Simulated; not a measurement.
Gas-phase electronic energies from the program, PBE0-D4/def2-TZVP geometries. CBS: MP2 limit from def2 TZ/QZ plus the TZ coupled-cluster correction, frozen cores. Functionals use def2-TZVPP. B3LYP here is the variant with VWN-RPA as its local correlation; programs differ in this. For Ge outer-core shells are correlated without core-valence functions, which leaves a few kJ/mol of doubt a bond. Scalar relativity is left out up to krypton. One conformer a species, not always the lowest.

Reaction (ligand exchange at the Si–O bond): `CC(=O)O[SiH2]Cl` + `CC[NH][GeH3]` → `CC[N]([GeH3])[SiH2]Cl` + `CC(=O)O`

| level | ΔE (eV) |
| --- | --- |
| B97M-V | 0.14 |
| B3LYP-D4 | 0.07 |
| r2SCAN0-D4 | 0.12 |
| PBE0 | 0.13 |
| BHLYP | 0.22 |
| CCSD/def2-SVP | 0.04 |
| HF/def2-QZVPP | 0.28 |
| MP2/def2-QZVPP | 0.07 |

Problem. What does CCSD(T)/CBS give? (Estimate.)

Solution. The calculation gave: +0.10 eV. The listed levels differ from it by 0.04, -0.03, 0.02, 0.03, 0.12, -0.06, 0.18, -0.03 eV.

Largest T1 diagnostic among the species: 0.015.

At CCSD(T), def2-SVP lies −0.07 eV from the extrapolated value and def2-TZVPP −0.00 eV. Leaving LDA and LC-ωPBE aside and taking each functional with its dispersion term where it has one, the values, not all of them listed here, spread over 0.13 eV, from revPBE-D4 to B2PLYP. LDA lies −0.08 eV from PBE without D4.

CCSD(T)/CBS has its own doubt, a few kJ/mol and more with outer-core shells, so smaller differences from it don't rank the levels.

Wall-clock times of runs on species here (8 to 16 atoms): revPBE-D4/def2-TZVPP single point (4 runs), 0.85 to 4.8 s each on 2 to 4 threads, plus one NVIDIA H100 GPU for one of the runs; PBE0-D4/def2-TZVP vibrational analysis (4 runs), 43 s to 3.6 min each on 2 to 4 threads, plus one NVIDIA H100 GPU for 2 of the runs. They ran on AMD EPYC 7R13 or Arm Neoverse V2 (where recorded). Some hosts and some GPUs were shared, and the program was a development build.
